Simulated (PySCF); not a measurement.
Species: `C[SiH2]N[SiH2]C(F)(F)F`. The columns A, B, C and D hold Mulliken, IAO, Hirshfeld and ESP-fitted charges (e) of one PBE0/pcSseg-1 density (PySCF), in a shuffled order. Coordinates in Å (GFN2-xTB); the density's dipole moment is (-2.80, 0.39, 2.15) D.

| atom | x | y | z | A | B | C | D |
| --- | --- | --- | --- | --- | --- | --- | --- |
| C1 | -2.822 | 0.152 | -0.382 | -0.727 | -0.656 | -0.213 | -0.680 |
| Si2 | -0.993 | -0.249 | -0.681 | +0.903 | +0.777 | +0.375 | +0.724 |
| N3 | -0.204 | 0.098 | 0.861 | -0.946 | -0.852 | -0.334 | -0.835 |
| Si4 | 1.432 | 0.132 | 1.356 | +0.892 | +0.775 | +0.366 | +0.470 |
| C5 | 2.433 | -0.077 | -0.286 | +0.540 | +0.511 | +0.170 | +0.337 |
| F6 | 2.286 | 0.959 | -1.137 | -0.285 | -0.274 | -0.098 | -0.157 |
| F7 | 2.098 | -1.181 | -0.989 | -0.284 | -0.276 | -0.092 | -0.158 |
| F8 | 3.761 | -0.179 | -0.062 | -0.286 | -0.279 | -0.108 | -0.180 |
| H9 | -2.964 | 1.187 | -0.084 | +0.158 | +0.140 | +0.044 | +0.163 |
| H10 | -3.252 | -0.478 | 0.392 | +0.155 | +0.138 | +0.044 | +0.161 |
| H11 | -3.398 | -0.008 | -1.287 | +0.162 | +0.144 | +0.046 | +0.176 |
| H12 | -0.807 | -1.669 | -0.991 | -0.144 | -0.093 | -0.087 | -0.141 |
| H13 | -0.416 | 0.629 | -1.697 | -0.132 | -0.084 | -0.083 | -0.127 |
| H14 | -0.855 | 0.258 | 1.614 | +0.268 | +0.221 | +0.117 | +0.410 |
| H15 | 1.847 | -0.995 | 2.191 | -0.140 | -0.097 | -0.074 | -0.080 |
| H16 | 1.846 | 1.430 | 1.886 | -0.134 | -0.096 | -0.072 | -0.081 |

Task: Which column most likely holds the ESP-fitted charges?

Result: D. Σ q r misses the density's dipole by 0.02 D (D), 0.91 D (B), 0.95 D (A), 1.69 D (C). Charges fitted to the outside potential are the only set here that is tied to the molecule's multipoles.

Task: And the Hirshfeld charges?

Result: C. The mean sizes are 0.145 e (C), 0.305 e (D), 0.338 e (B), 0.385 e (A), and Hirshfeld charges are commonly the smallest of these schemes.

As computed, A = IAO, B = Mulliken, C = Hirshfeld, D = ESP-fitted. Hydrogens on carbon: IAO +0.15 to +0.16, Mulliken +0.14 to +0.14, Hirshfeld +0.04 to +0.05, ESP-fitted +0.16 to +0.18 e.

The IAO scheme counts the electrons in orthogonalised intrinsic atomic orbitals, a minimal basis polarised so that it spans the occupied orbitals exactly. The ESP scheme fits charges at the nuclei, held to the total charge, to the electrostatic potential on points at 1.4 to 2.0 times the van der Waals radii.

Geometry: GFN2-xTB, one conformer, isolated molecule.

The values belong to the conformer `[CH3:1][SiH2:2][NH:3][SiH2:4][C:5]([F:6])([F:7])[F:8]`: C1–Si2–N3–Si4 -173°, Si2–N3–Si4–C5 8°, N3–Si4–C5–F6 65°.

Run time: the PBE0/pcSseg-1 NMR shielding run behind this (16 atoms in its input) took 53 s of wall time on one thread of Arm Neoverse N1, with a peak memory of 0.9 GiB. The host was shared with other jobs, which can slow a run.
